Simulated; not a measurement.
Someone proposes this structure and relaxes it. Se2H2, start arrangement: both ligands on one centre, atom Se1.

```xyz
4

Se     0.0000     0.0000    -0.2225
Se     0.0000     0.0000     2.1775
H      1.3077     0.0000    -0.9775
H     -1.3077     0.0000    -0.9775
```
Charge 0, spin multiplicity 1.

Level of theory: PBE-D3(BJ)/def2-TZVP, restricted.

After 5 energy evaluations the energy has fallen by 0.262 eV and the network of the start is kept, and the end is planar, 3 bonds (1 Se with 1 neighbour, 1 Se with 3 neighbours). The end point (C2v): first-order saddle, 931i cm⁻¹. The lowest imaginary mode moves mainly H4, H3. The symmetry of the start probably held the run here.
Followed downhill from there, the structure relaxes by a further 1.28 eV and now the bonds are those of the previous point: three-dimensional, 3 bonds (1 Se with 1 neighbour, 1 Se with 3 neighbours) (now against before: H–Se 1.52 against 1.48 Å; sorted bond angles differing by up to 22°). The end point (Cs): minimum.

Final geometry:
Bond lengths (Å): Se1–Se2 2.268, Se1–H3 1.518, Se1–H4 1.518; angles (°): Se2–Se1–H3 106.6, Se2–Se1–H4 106.6, H3–Se1–H4 87.0.

Another start of this set ends 1.10 eV lower at this level ([SeH][SeH]; C2). Bonds are judged by distance (1.2 times the sum of covalent radii, 1.32 for bridging hydrogen, 1.5 where pieces are held stiffly; atoms across a flat four-ring of two O, N, S or halogen bridges, and doubly bridged s-block atoms, are not joined).
